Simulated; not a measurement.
Cost and result for the atomization energy of CH₄BFGe, SMILES `[F][GeH]1[BH][CH2]1` (8 atoms, 8 bonds).

The species carries charge 0 and has multiplicity 1. Correlated methods include outer-core shells of Ge, which these sets cover unevenly. Scalar relativity is left out up to krypton. Geometry: relaxed with PBE0-D4/def2-TZVP. Program: an electronic-structure code. All runs use 2 threads of an Arm Neoverse V2 on a shared host. Times are those of one run each, without the atoms' runs, and a repeat can differ threefold. Electronic energies, without spin–orbit coupling; frozen cores. CCSD(T)/CBS adds CCSD(T) − MP2 in def2-TZVPP to the MP2 limit, and its time is that of the two runs behind it. T1 = 0.013. With those shells the extrapolation isn't a true limit. B3LYP takes the VWN-RPA correlation (the form of Gaussian; ORCA's B3LYP/G). HSE06 is the plane-wave form, built on full-range PBE exchange.

CCSD(T)/CBS is a level of theory with its own doubt, some kJ/mol a heavy atom from the limit and from the frozen cores, so smaller differences don't rank the functionals.

```csv
level,functions,wall time,atomization (kJ/mol),difference from CCSD(T)/CBS,per bond
LDA (SPW92)/def2-TZVPP,197,1.2 s,3183.9,431.7,54.0
PBE-D4/def2-TZVPP (with forces),197,2.5 s,2824.8,72.6,9.1
HSE06-D4/def2-TZVPP,197,3.1 s,2762.3,10.1,1.3
CAM-B3LYP-D4/def2-TZVPP,197,3.2 s,2759.3,7.1,0.9
B3LYP-D4/def2-TZVPP (with forces),197,4.3 s,2752.7,0.5,0.1
r2SCAN-D4/def2-TZVPP (with forces),197,4.7 s,2784.5,32.3,4.0
CCSD(T)/def2-SVP,94,4.7 s,2596.0,-156.2,-19.5
r2SCANh-D4/def2-TZVPP,197,4.8 s,2760.4,8.2,1.0
B2PLYP/def2-TZVPP,197,5 s,2730.8,-21.4,-2.7
ωB97M-V/def2-TZVPP (with forces),197,12 s,2751.5,-0.7,-0.1
MP2/def2-QZVPP,380,18 s,2782.4,30.2,3.8
CCSD(T)/def2-TZVPP,197,87 s,2690.1,-62.1,-7.8
CCSD(T)/CBS(def2),–,100 s,2752.2,0.0,0.0
```

From r2SCAN to r2SCAN0 (25 % exact exchange), in def2-TZVPP and without D4, the atomization energy moves by −58.7 kJ/mol: exact exchange takes away binding that semilocal exchange gives to molecules. The D4 term adds +22.6 kJ/mol with B3LYP and +11.7 kJ/mol with PBE0; it sums over pairs of atoms, weighted by their polarisabilities, and B3LYP, whose exchange is more repulsive, gets the larger term. At CCSD(T), def2-SVP lies −156.2 kJ/mol from the extrapolated value and def2-TZVPP −62.2 kJ/mol: correlation converges slowly with the basis, and small sets miss more of it in the bonded molecule than in its fragments.

For some Ge, Se and Sn compounds the MP2-based and the directly extrapolated limit differ by 10 to 25 kJ/mol.
